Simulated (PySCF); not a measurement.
Computed vibrations of [Hg(CH3)3]−

[Hg(CH3)3]− (singlet). PySCF 2.14.0, RKS PBE0, Hg def2-SVP with ECP60, C def2-SVP, H def2-SVP; non-relativistic Hamiltonian with scalar-relativistic core potentials where named; density fitting; no spin-orbit coupling. Central differences of gradients.

```xyz
13

Hg    0.0000    0.0000    0.0000
C     2.2705   -0.0149    0.0000
H     2.6643    0.5151   -0.8870
H     2.6643    0.5151    0.8870
H     2.6995   -1.0326    0.0000
C    -1.1224    1.9738    0.0000
H    -1.7782    2.0498   -0.8870
H    -1.7782    2.0498    0.8870
H    -0.4555    2.8542    0.0000
C    -1.1482   -1.9589    0.0000
H    -0.8861   -2.5649   -0.8870
H    -0.8861   -2.5649    0.8870
H    -2.2440   -1.8216    0.0000
```

Run from Python with OMP_NUM_THREADS=2. Where DIIS fails, smearing, a level shift and second-order steps follow.
It took 83 s on 2 threads of AMD EPYC 7R43 64-Core Processor (Zen 3), with other jobs on the host.

Task: What are the harmonic wavenumbers and infrared intensities?

Result: Modes are labelled in C3h; negative numbers are unstable modes, those under 60 cm⁻¹ near the noise; a finer grid moves soft modes by up to 10 cm⁻¹.
```tsv
cm⁻¹	km/mol	symmetry
-54	–	a''
-51	–	e''
-51	–	e''
52	16.4	e'
52	16.4	e'
113	5.9	a''
368	105.5	e'
368	105.5	e'
401	0.0	a'
561	0.0	e''
561	0.0	e''
594	0.0	a'
645	79.5	a''
662	75.0	e'
662	75.0	e'
1101	1.6	e'
1101	1.6	e'
1104	0.0	a'
1432	3.0	e'
1432	3.0	e'
1433	0.0	a'
1437	0.0	e''
1437	0.0	e''
1437	0.6	a''
3005	145.3	e'
3005	145.3	e'
3009	0.0	a'
3099	0.0	e''
3099	0.0	e''
3100	180.7	a''
3109	0.0	a'
3110	93.6	e'
3110	93.6	e'
```

Task: Is this a minimum?

Result: Probably not: 3 unstable, though so soft as to be near the noise; the lowest moves the atoms so:
```
Hg   0.00  0.00  0.00
C    0.00  0.00  0.01
H    0.02  0.29  0.19
H   -0.02 -0.29  0.19
H    0.00  0.00 -0.31
C    0.00  0.00  0.01
H   -0.26 -0.13  0.19
H    0.26  0.13  0.19
H    0.00  0.00 -0.31
C    0.00  0.00  0.01
H    0.24 -0.16  0.19
H   -0.24  0.16  0.19
H    0.00  0.00 -0.31
```
